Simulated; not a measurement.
Reactions of CH4OSn, SMILES `O=[CH][SnH3]`.

Calculated with an electronic-structure code (gas phase, PBE0-D4/def2-TZVP geometries, no zero-point term in ΔE). CCSD(T)/CBS is the MP2 limit (def2-TZVPP, def2-QZVPP) plus CCSD(T) − MP2 in def2-TZVPP, frozen cores. This one scheme is used for every species. Double bonds are as drawn, so ΔE can hold a change between cis and trans. def2 core potentials past Kr. For Ge, Se, Sn outer-core shells are correlated without core-valence functions, which leaves a few kJ/mol of doubt a bond. Scalar relativity is left out up to krypton. Each species was taken in one conformer, which may not be the lowest.

```
                                                                     reaction  MP2/CBS(def2) (kJ/mol)  CCSD(T)/CBS(def2) (kJ/mol)
             `O=[CH][SnH3]` + `C[Se][GeH3]` → `[CH3][SnH3]` + `O=C[Se][GeH3]`                     -80                         -72
                                       `O=[CH][SnH3]` + H₂ → `[SnH4]` + `C=O`                     -41                         -45
             `O=[CH][SnH3]` + `O[SiH2][SiH3]` → `O=CO[SiH2][SiH3]` + `[SnH4]`                     -62                         -62
`O=[CH][SnH3]` + `C/C=[CH]/[AlH2]` → `[AlH2]/[CH]=[CH]/[SnH3]` + acetaldehyde                     -33                         -29
                       `O=[CH][SnH3]` + `F/C=C/F` → `O=C/C(F)=C/F` + `[SnH4]`                     -34                         -32
                      `O=[CH][SnH3]` + `CC(F)Cl` → `C[CH](Cl)[SnH3]` + `O=CF`                     -91                         -79
         `O=[CH][SnH3]` + `OC#[C][GeH3]` → `O=[CH][SnH2][OH]` + `C#[C][GeH3]`                    -127                        -121
                            `O=[CH][SnH3]` + `C#CN` → `C#C[NH][SnH3]` + `C=O`                     -43                         -37
                   `O=[CH][SnH3]` + `N[SiH](O)F` → `N[SiH](O)[SnH3]` + `O=CF`                     116                         116
                             `O=[CH][SnH3]` + ethanol → `CC[O][SnH3]` + `C=O`                     -52                         -47
```

Largest T1 diagnostic: 0.016, for `O=CO[SiH2][SiH3]`.

Wall times of runs on species here (2 to 12 atoms): PBE0-D4/def2-TZVPP single point (26 runs), 0.05 to 4.1 s each; MP2/def2-QZVPP single point (19 runs), 4.3 to 33 s each; PBE0-D4/def2-TZVP relaxation (26 runs), 0.15 s to 1.7 min each; PBE0-D4/def2-TZVP vibrational analysis (21 runs), 0.15 s to 2.9 min each. They ran on 2 to 4 threads of various AMD EPYC, Arm Neoverse and Intel Xeon processors (where recorded). Some hosts were shared, and the program was a development build.
